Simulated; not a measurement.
Someone proposes this structure and relaxes it. Hf(OH)3 (intended: SMILES [OH][Hf]([OH])[OH]), torsions set: O2-Hf1-O4-H5 = 0 deg, O4-Hf1-O2-H3 = -60 deg.

```xyz
7

Hf    -0.2091    -0.0919     0.1216
O      1.2747    -0.1713    -1.0018
H      2.1348     0.0836    -0.6460
O     -0.7128    -0.8846     1.7253
H     -0.1113    -1.5069     2.1498
O     -1.3314     1.1064    -0.7495
H     -1.0447     1.4648    -1.5993
```
Charge 0, spin multiplicity 2.

Calculation: PBE0/def2-TZVP with def2 ECPs, unrestricted.

After 18 energy evaluations the energy has fallen by 95.4 kJ/mol and the intended bonding is kept: the HfO3 core, planar from the start, evens out to three equal O–Hf–O angles and the Hf–O–H angles open to nearly linear. The Hf1–H7 contact, short enough at the start to pass the distance criterion but not a real bond, lengthens (2.47 → 2.87 Å). The end point (C3h): minimum.

Final geometry:
Distances (Å): Hf1–O2 1.924, Hf1–O4 1.924, Hf1–O6 1.924, O2–H3 0.951, O4–H5 0.951, O6–H7 0.951; angles (°): O2–Hf1–O4 120.0, O2–Hf1–O6 120.0, O4–Hf1–O6 120.0, Hf1–O2–H3 171.6, Hf1–O4–H5 171.6, Hf1–O6–H7 171.5.

At the end point <S²> = 0.75. Spin–orbit coupling is left out, which matters for heavy atoms. The multiplicity was held at 2; other spin states were not compared, and one may lie lower. Bonds are judged by distance (1.2 times the sum of covalent radii, 1.32 for bridging hydrogen, 1.5 where pieces are held stiffly; atoms across a flat four-ring of two O, N, S or halogen bridges, and doubly bridged s-block atoms, are not joined).
